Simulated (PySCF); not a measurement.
# Electron correlation in Os (osmium, neutral)

[Xe] 4f14 5d8, high-spin 3F determinant (an excited configuration). Calculation: PySCF 2.14, in aug-cc-pwCVDZ-PP with ECP60MDF (6s6p5d3f, 70 functions); a scalar-relativistic core potential. Frozen: 5s2 5p6; 8 electrons correlated.

```
  level  correlation energy (mhartree)
   CCSD                        -201.11
    (T)                         -14.70
CCSD(T)                        -215.81
```

Diagnostics: T1 = 0.0082, D1 = 0.0142, largest double amplitude 0.072.

Spin-orbit coupling, absent here, splits the open shell strongly.

Cost of the coupled-cluster step: of the order of 23 core-seconds, for 8 correlated electrons.
